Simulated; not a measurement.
PBE-D3(BJ) against PBE0-D3(BJ) for ReO2Cl3, multiplicity 1. Each level is taken at its own relaxed geometries (where no basis is named, def2-TZVP with def2 ECPs; DFT functionals carry a dispersion term only where D3 is named).

The structure compared is the lowest at PBE0-D3(BJ) among those that both levels reach and that pass the checks made (modes over 15 cm⁻¹, clear bonding, no singlet with degenerate open orbitals and, where defined, T1 under 0.022 for singlets or 0.03 for open shells and <S²> within 0.1 of the pure value). Its geometry at PBE0-D3(BJ):

```xyz
6

Re    -0.1631    -0.0570    -0.0347
Cl     0.1914    -1.1451     1.9486
Cl     1.9332     0.7949     0.4305
Cl     0.0627     1.2673    -1.8891
O     -1.6087     0.6378     0.4506
O     -0.4553    -1.4583    -0.9058
```
Charge 0, spin multiplicity 1.

```tsv
quantity	PBE-D3(BJ)	PBE0-D3(BJ)	PBE-D3(BJ) − PBE0-D3(BJ)
side-on peroxo isomer, five-coordinate with largest angles of 128° and 128° and an O–O bond of 1.43 Å (Cs) above distorted trigonal bipyramidal, trans Cl/Cl (C2v) (kcal/mol)	88.8	80.4	+8.4
Cs saddle (square pyramidal, Cl at the apex; mode on O/Cl atoms) above the C2v minimum (kcal/mol)	14.3	16.3	-2.0
mean Cl–Re bond (Å)	2.314	2.297	+0.017
mean O–Re bond (Å)	1.704	1.676	+0.028
highest mode (cm⁻¹)	995	1076	-81
harmonic zero-point energy (kcal/mol)	6.40	6.78	-0.38
```

Energy differences are electronic, without zero-point terms. The ab initio and DFT runs are restricted. Only some starts were tried; other isomers or loose complexes may lie lower. Modes are matched by rank, not by symmetry. 

PBE0-D3(BJ) is itself an approximate functional, so these are differences between two approximations. Differences are taken before rounding.
Like structures have the same bonds, angles within 12° and torsions within 30°; open shells and d-metal species must also agree within 0.045 Å and 12 % in the top mode, and such a diatomic may not be both longer by over 0.015 Å and stiffer by over 3 % at one level, to screen out the grossest mismatches of electronic state.
Spin–orbit coupling is left out, which matters for heavy atoms.
Bonds are judged by distance (1.2 times the sum of covalent radii, 1.32 for bridging hydrogen, 1.5 where pieces are held stiffly; atoms across a flat four-ring of two O, N, S or halogen bridges, and doubly bridged s-block atoms, are not joined).
